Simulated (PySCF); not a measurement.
Numbering as in the mapped SMILES `[CH:1]#[C:2][C@@H:3]1[SiH2:4][CH2:5][SiH2:6][C@@H:7]([CH3:8])[SiH2:9]1`; H(Xn) means a hydrogen on atom n. Ha(Si4), Ha(C5), Ha(Si6), Ha(Si9) are cis to C2 on the ring; Hb(Si4), Hb(C5), Hb(Si6), Hb(Si9) are trans to C2 on the ring.

PySCF calculation with shielding tensors at PBE0/pcSseg-1 (GIAO) and coordinates at the GFN2-xTB level; non-relativistic, equivalent nuclei averaged, one conformer, no solvent.

Referencing at the same level of theory: $^{13}$C (σ = 186.93 ppm), $^{1}$H (σ = 31.72 ppm), $^{29}$Si (σ = 349.16 ppm) vs TMS.

| atoms | nucleus | count | δ (ppm) |
| --- | --- | --- | --- |
| H(C7) | $^{1}$H | 1 | 0.79 |
| Ha(Si4) | $^{1}$H | 1 | 4.68 |
| Ha(Si9) | $^{1}$H | 1 | 4.56 |
| C8 | $^{13}$C | 1 | 13.4 |
| H(C8) | $^{1}$H | 3 | 1.21 |
| Hb(C5) | $^{1}$H | 1 | ? |
| Si4 | $^{29}$Si | 1 | -37.4 |
| Hb(Si4) | $^{1}$H | 1 | ? |
| C1 | $^{13}$C | 1 | 72.9 |
| C3 | $^{13}$C | 1 | -1.2 |
| Si6 | $^{29}$Si | 1 | -33.6 |
| Ha(C5) | $^{1}$H | 1 | ? |
| H(C1) | $^{1}$H | 1 | 1.38 |
| C7 | $^{13}$C | 1 | ? |
| H(C3) | $^{1}$H | 1 | ? |
| C5 | $^{13}$C | 1 | -11.1 |
| Hb(Si6) | $^{1}$H | 1 | 4.14 |
| Si9 | $^{29}$Si | 1 | ? |
| Ha(Si6) | $^{1}$H | 1 | ? |
| C2 | $^{13}$C | 1 | 88.8 |
| Hb(Si9) | $^{1}$H | 1 | 4.23 |

Fill in the missing shifts.

## Answers


- C7: -0.3 ppm, sp3 CH bonded to 2 Si; an electropositive neighbour leaves it electron-rich and shielded
- Ha(Si6): 4.58 ppm, hydrogen on a silicon bonded to 2 C, in a 6-membered ring
- Hb(Si4): 4.41 ppm, hydrogen on a silicon bonded to 2 C, in a 6-membered ring
- H(C3): 1.40 ppm, hydrogen on a propargylic sp3 CH bonded to 2 Si
- Ha(C5): 0.46 ppm, hydrogen on an sp3 CH2 bonded to 2 Si; an electropositive neighbour shields it, as in TMS itself
- Hb(C5): -0.32 ppm, hydrogen on an sp3 CH2 bonded to 2 Si; an electropositive neighbour shields it, as in TMS itself
- Si9: -29.3 ppm, silicon bonded to 2 C, 2 H, in a 6-membered ring

Shifts are as computed. Against solution values, carbons near 30 ppm lie about +3 ppm off and those near 130 ppm about +5 ppm. Of 1309 compounds with measured shifts, 239 miss one by over three times the rms of a fit or turn the order of signals round; such compounds aren't used in these exercises.

Time and hardware: the PBE0/pcSseg-1 NMR shielding run behind this (23 atoms in its input) needed 73 s (wall time) on one thread of Arm Neoverse V1, with a peak memory of 1.1 GiB. The host was shared, so the time is rough.
